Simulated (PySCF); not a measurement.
# Computed properties of CH₄ClInO₂, SMILES C[O][In]([OH])[Cl]

In(Cl)(OH)(OMe) (CH4ClInO2), SMILES C[O][In]([OH])[Cl]. Coordinates come from a PBE0-D3(BJ)/def2-SVP optimisation. The structure was generated by enumeration; whether it is a known compound was not checked. The def2 effective core potentials stand for the cores of In; spin–orbit coupling is left out. The values are those of a single conformer. All values are computed for the isolated molecule unless a solvent is named; none is compared with measurement here.

**Structure.** All 21 harmonic modes at PBE0-D3(BJ)/def2-SVP (PySCF) are real, so it is a minimum. With heavy atoms numbered as in [In:1]([Cl:2])([OH:3])[O:5][CH3:6], the shortest bond between them is O5–C6 at 1.401 Å and the longest In1–Cl2 at 2.334 Å.

**Vibrations.** The strongest infrared lines (harmonic, unscaled, degenerate partners summed) lie at 1143 cm⁻¹ (221 km/mol, O 50 %, C 43 %), 2995 cm⁻¹ (103 km/mol, H 97 %), 837 cm⁻¹ (91 km/mol, H 93 %). The softest mode is at 34 cm⁻¹ and the zero-point energy is 34.8 kcal/mol.

**Electronic structure.** PBE0/def2-TZVP (PySCF) places the frontier levels at -8.03 and -2.36 eV, a gap of 5.67 eV, and gives a dipole moment of 1.38 D and a mean polarisability of 66.0 bohr³. PBE/def2-TZVP (PySCF) at the same geometry gives -6.49 and -3.25 eV, so its gap is 2.43 eV narrower. An orbital gap is neither the optical nor the fundamental gap.

**Excitations.** TDA-CAM-B3LYP/def2-SVPD (PySCF) has S1 at 4.49 eV (276 nm, f = 0.002, dark); the most intense of the 10 singlets computed lies at 6.43 eV (f = 0.20). T1 (TDA) is at 4.10 eV, 0.39 eV under S1. TDA-PBE/def2-SVPD (PySCF) puts S1 at 3.33 eV. No vertical singlet excitation falls in the visible range (under 3.1 eV).
